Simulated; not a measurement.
C₄H₇FOSi, singlet, geometry from GFN2-xTB; CAM-B3LYP/STO-3G.

The program was given this input:
Input:
```yaml
crystal:
  periodic: [false, false, false]
  atoms:
    - {symbol: F, position_ang: [-1.00354142, 0.00100263, 1.62950894]}
    - {symbol: C, position_ang: [-1.37109201, 0.14645723, 0.29411066]}
    - {symbol: C, position_ang: [-0.73841117, 1.39040680, -0.25832650]}
    - {symbol: C, position_ang: [0.57416672, 1.45491467, -0.44343483]}
    - {symbol: Si, position_ang: [1.53568041, -0.14497187, -0.18404797]}
    - {symbol: O, position_ang: [0.43074764, -1.27250671, -0.59727436]}
    - {symbol: C, position_ang: [-0.94305773, -1.13105788, -0.43766915]}
    - {symbol: H, position_ang: [-2.46586536, 0.21025816, 0.29697588]}
    - {symbol: H, position_ang: [-1.40591909, 2.22048501, -0.45152477]}
    - {symbol: H, position_ang: [1.01436734, 2.36848077, -0.81282138]}
    - {symbol: H, position_ang: [2.57119923, -0.36096550, -1.18321599]}
    - {symbol: H, position_ang: [1.96797939, -0.27353041, 1.20627748]}
    - {symbol: H, position_ang: [-1.31210798, -1.99107561, 0.13468197]}
    - {symbol: H, position_ang: [-1.41292255, -1.13734113, -1.42916808]}
basis:
  gaussian:
    orbitals: STO-3G
hamiltonian:
  xc: cam_b3lyp
accuracy: high
```

Output, abridged:

```
Functional definition: CAM-B3LYP
1081 factors; integrals over basis functions are off by at most 2.9e-9 eV
346 factors; integrals over basis functions are off by at most 7.6e-10 eV
mean field evaluation 1: about -16684.6655 eV, gradient 2.9e1 eV
mean field evaluation 2: about -16685.9118 eV, gradient 2.4e1 eV
mean field evaluation 4: about -16687.3857 eV, gradient 1.2e0 eV
mean field evaluation 8: about -16687.3115 eV, gradient 2.9e-2 eV
mean field evaluation 16: about -16687.3115 eV, gradient 3.3e-6 eV
mean field -16687.31154401 eV, -613.2473881762 hartree, gradient 5.3e-8 eV, S^2 0.000000; 0 other end points of the search recorded, 0 dependent functions left out
reference -16687.31156250 eV, -613.2473888560 hartree; 31, 31 occupied and 15, 15 virtual orbitals, 1081 factors
Total energy: -16687.31156250 eV, -613.2473888560 hartree
```
